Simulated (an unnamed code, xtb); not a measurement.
Molecule: sum formula BNH₃, net charge 0, doublet state. SMILES: B[NH]

Atoms: B1, N2, H3, H4, H5. Bonds: B1-N2, B1-H3, B1-H4, N2-H5.

Optimised bond lengths (Å) and angles (degrees) at several levels: GFN-FF with xtb; GFN1-xTB with xtb; GFN2-xTB with xtb; SVWN5/def2-TZVP with the unnamed code; r2SCAN/def2-TZVP with the unnamed code; wB97X-V/def2-TZVP with the unnamed code; MP2/def2-TZVP with the unnamed code.

```tsv
coordinate	GFN-FF	GFN1-xTB	GFN2-xTB	SVWN5/def2-TZVP	r2SCAN/def2-TZVP	wB97X-V/def2-TZVP	MP2/def2-TZVP
B1-N2	1.388	1.313	1.305	1.307	1.328	1.337	1.346
B1-H3	1.170	1.202	1.187	1.229	1.211	1.209	1.201
B1-H4	1.170	1.192	1.179	1.221	1.205	1.203	1.194
N2-H5	0.999	0.995	0.995	1.009	0.999	1.001	1.001
N2-B1-H3	117.3	121.9	122.1	120.7	119.2	118.3	117.3
N2-B1-H4	117.3	123.5	122.6	123.5	121.5	120.9	120.1
H3-B1-H4	116.9	114.7	115.3	115.7	119.3	120.8	122.6
B1-N2-H5	178.6	163.0	152.1	164.9	165.9	164.2	161.4
```
